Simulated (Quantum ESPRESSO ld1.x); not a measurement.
Am III, 93 electrons, occupied as [Rn] 5f7.

Method: Dirac Kohn-Sham, PBE, spin-unpolarised, spherical densities, point nucleus; open shells are shared between the two j in proportion to 2j + 1; computed with ld1.x of Quantum ESPRESSO 7.5.

Energy parts (eV):
part                    energy
total                  -830498
kinetic                1038903
electron-nucleus      -2162651
Hartree                 307080
exchange-correlation    -13831

Orbitals (lengths in bohr, moments of r in powers of bohr):
orbital  occ.  eigenvalue (eV)       <r^4>  small-component weight
1s1/2       2          -125350   1.641e-07                1.38e-01
2s1/2       2         -23707.2  0.00002192                3.27e-02
2p1/2       2         -22874.7  0.00001244                3.28e-02
2p3/2       4         -18375.7  0.00002484                2.73e-02
3s1/2       2         -6054.47   0.0007790                1.13e-02
3p1/2       2         -5677.80   0.0006577                1.12e-02
3p3/2       4         -4632.24    0.001088                9.60e-03
3d3/2       4         -4046.98   0.0006825                9.50e-03
3d5/2       6         -3838.98   0.0007865                9.10e-03
4s1/2       2         -1580.38     0.01555                4.14e-03
4p1/2       2         -1409.38     0.01573                4.03e-03
4p3/2       4         -1132.37     0.02473                3.41e-03
4d3/2       4         -863.561     0.02545                3.20e-03
4d5/2       6         -813.219     0.02878                3.05e-03
4f5/2       6         -459.415     0.02900                2.71e-03
4f7/2       8         -445.935     0.03076                2.65e-03
5s1/2       2         -364.839      0.2698                1.37e-03
5p1/2       2         -296.962      0.3199                1.27e-03
5p3/2       4         -228.901      0.5089                1.05e-03
5d3/2       4         -130.131      0.8365                8.48e-04
5d5/2       6         -120.014      0.9615                8.00e-04
6s1/2       2         -64.1752       6.691                3.28e-04
6p1/2       2         -44.5721       10.99                2.60e-04
6p3/2       4         -33.9070       20.21                1.91e-04
5f5/2       3         -16.5636       10.26                3.71e-04
5f7/2       4         -15.3920       12.21                3.50e-04

The highest occupied level is 5f7/2 at -15.392 eV. For comparison, the ionisation energy in NIST's Atomic Spectra Database is 21.7 eV (semi-empirical). In exact Kohn-Sham theory the highest level is minus the ionisation energy, but local and semilocal functionals leave it too shallow, through self-interaction and a potential that decays too fast; potentials with the right tail come closer.

Beside tabulated values, note that spin-unpolarised runs miss the spin-polarisation part of the exchange energy of open shells.

The run behind this took 1 s on one thread (processor not recorded).
